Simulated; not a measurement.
The numbers below are computed, except where a source is named.
Species: Rg I. Configuration: [Rn] 5f14 6d10 7s1 (a chosen configuration; the ground configuration is not known). Code: a radial shooting solver on a logarithmic mesh with Libxc functionals. Model: scalar-relativistic Kohn-Sham, LDA (Slater exchange, Perdew-Wang correlation), spin-polarised, spherical densities, finite nucleus; open shells are filled with parallel spins first (spin-orbit coupling, left out, can overturn this in heavy ions); Fermi nuclear charge, rms radius 6.05 fm (estimated from 0.836 A^(1/3) + 0.57 fm).

Unscreened Slater integrals over Kohn-Sham orbitals (cm^-1). They are taken over the spin-up orbitals.

| integral | value |
|---|---|
| F0(6d,6d) | 107090 |
| F2(6d,6d) | 55392 |
| F4(6d,6d) | 36561 |
| F0(6d,7s) | 87237 |
| G2(6d,7s) | 31620 |
| F0(6d,6p) | 126610 |
| F2(6d,6p) | 59663 |
| G1(6d,6p) | 65512 |
| G3(6d,6p) | 41052 |
| F0(6d,5f) | 137070 |
| F2(6d,5f) | 38488 |
| F4(6d,5f) | 18746 |
| G1(6d,5f) | 12724 |
| G3(6d,5f) | 11403 |
| G5(6d,5f) | 9192.1 |
| F0(7s,7s) | 77329 |
| F0(7s,6p) | 95265 |
| G1(7s,6p) | 10126 |
| F0(7s,5f) | 99529 |
| G3(7s,5f) | 3752.5 |
| F0(6p,6p) | 164760 |
| F2(6p,6p) | 90120 |
| F0(6p,5f) | 193470 |
| F2(6p,5f) | 78157 |
| G2(6p,5f) | 37721 |
| G4(6p,5f) | 30070 |
| F0(5f,5f) | 271200 |
| F2(5f,5f) | 138180 |
| F4(5f,5f) | 92150 |
| F6(5f,5f) | 68498 |

Timing: the calculation behind this took 0.47 s of wall time on one thread (processor not recorded).
